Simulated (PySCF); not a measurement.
BrCl2FGe. Atoms are numbered in the order given.

```xyz
5

F     -0.6560    -1.9366     0.0000
Ge    -0.4065    -0.2271     0.0000
Cl    -1.3394     0.5535     1.7566
Cl    -1.3394     0.5535    -1.7566
Br     1.8415     0.1679     0.0000
```
Charge 0, spin multiplicity 1.

Coordinates come from a B3LYP-D3(BJ)/def2-SVP optimisation.

Computed with PBE/pcSseg-1 run with PySCF.

GIAO shieldings, no solvent; atoms alike by connectivity are averaged. δ = σ(ref) − σ: ¹⁹F against CFCl3 (σ = 133.6 ppm); ⁷³Ge against GeH4 (σ = 1614.4 ppm); ³⁵Cl against HCl (σ = 936.5 ppm), references at their B3LYP-D3(BJ)/def2-TZVP geometries, non-relativistic (without spin–orbit terms, shifts of atoms bonded to Cl or Br come out too high).

Computed chemical shifts:
| nucleus | atoms | count | δ (ppm) |
|---|---|---|---|
| ¹⁹F | F1 | 1 | -59.7 |
| ⁷³Ge | Ge2 | 1 | 465.2 |
| ³⁵Cl | Cl3, Cl4 | 2 | 287.8 |
